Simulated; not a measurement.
Gas-phase electronic energies from the program, PBE0-D4/def2-TZVP geometries. CCSD(T)/CBS adds triple-zeta CCSD(T) − MP2 to the extrapolated MP2 energy (def2 sets, frozen cores). DFT in def2-TZVPP. B3LYP here is the variant with VWN-RPA as its local correlation; programs differ in this. For As outer-core shells are correlated without core-valence functions, which leaves a few kJ/mol of doubt a bond. Scalar relativity is left out up to krypton. One conformer a species, not always the lowest.

Reaction (ligand exchange at the Si–S bond): `C[SiH](F)S[SiH3]` + `[SiH3]C[AsH2]` → `[SiH3]C[AsH][SiH3]` + `C[SiH](F)S`

```tsv
level	ΔE (kJ/mol)	difference from CCSD(T)/CBS
PBE-D4	29.2	-4.6
B3LYP-D4	33.4	-0.4
ωB97X-V	35.2	1.4
ωB97M-V	35.9	2.1
B2PLYP	32.7	-1.1
PBE	27.3	-6.5
PBE0	30.1	-3.7
B3LYP	30.4	-3.4
MP2/def2-TZVPP	34.9	1.1
SCS-MP2/def2-TZVPP	35.3	1.5
CCSD/def2-TZVPP	32.5	-1.3
CCSD(T)/def2-TZVPP	32.3	-1.5
MP2/def2-QZVPP	36.0	2.2
SCS-MP2/def2-QZVPP	36.6	2.8
HF/CBS(def2)	38.5	4.7
CCSD/CBS(def2)	34.0	0.2
CCSD(T)/CBS	33.8	0
```

Largest T1 diagnostic among the species: 0.011.

The D4 term adds +3.0 kJ/mol with B3LYP and +1.6 kJ/mol with PBE0; it sums over pairs of atoms, weighted by their polarisabilities, and B3LYP, whose exchange is more repulsive, gets the larger term.

CCSD(T)/CBS has its own doubt, a few kJ/mol and more with outer-core shells, so smaller differences from it don't rank the levels.

Wall times of runs on species here (9 to 13 atoms): PBE-D4/def2-TZVPP single point (4 runs), 2 to 3.9 s each; B97M-V/def2-TZVPP single point (3 runs), 6 to 16 s each; PBE0-D4/def2-TZVP relaxation (4 runs), 19 to 89 s each; CCSD(T)/def2-TZVPP single point (4 runs), 37 s to 6.6 min each. They ran on 2 to 4 threads of Arm Neoverse V1 or Arm Neoverse V2 (where recorded). Some hosts were shared, so the times are rough. The program was a development build.
